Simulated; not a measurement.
Results of a calculation; reference values are marked as such.
Species: Ce+. Configuration: [Kr] 4d10 4f1 5s1.5 5p6 5d2 6d0.5 (fractional occupations, a model configuration). Level of theory: scalar-relativistic Kohn-Sham, SOGGA, spin-polarised, spherical densities, point nucleus; open shells are filled with parallel spins first (spin-orbit coupling, left out, can overturn this in heavy ions) (a radial shooting solver on a logarithmic mesh with Libxc functionals).

Normalised radial functions P(r) = r R(r), r in bohr:

```
   r/bohr * 5p down (the largest magnitude, 0.84, reaches the edge; | marks zero)
 0.001015                             *
 0.001409                             *
 0.001957                             *
 0.002716                             *
  0.00377                             *
 0.005234                             *
 0.007208                             |*
  0.01001                             |*
  0.01389                             | *
  0.01928                             |  *
  0.02677                             |   *
  0.03686                             |     *
  0.05117                             |      *
  0.07104                             |     *
  0.09861                             |*
   0.1369                        *    |
     0.19                   *         |
   0.2617                       *     |
   0.3633                             |    *
   0.5043                             |              *
   0.7001                             |       *
   0.9718                 *           |
    1.349  *                          |
    1.858   *                         |
    2.579               *             |
     3.58                        *    |
     4.97                            *|
    6.899                             *
    9.578                             *
    13.19                             *
    18.31                             *
    25.42                             *
```

5p down: eigenvalue -29.465 eV, 3 radial nodes at r = 0.107, 0.317, 0.806 bohr, <r> = 1.74 bohr, 90 % of the charge inside 2.54 bohr.

Timing: the run behind this took 0.31 s of wall time on one thread (processor not recorded).
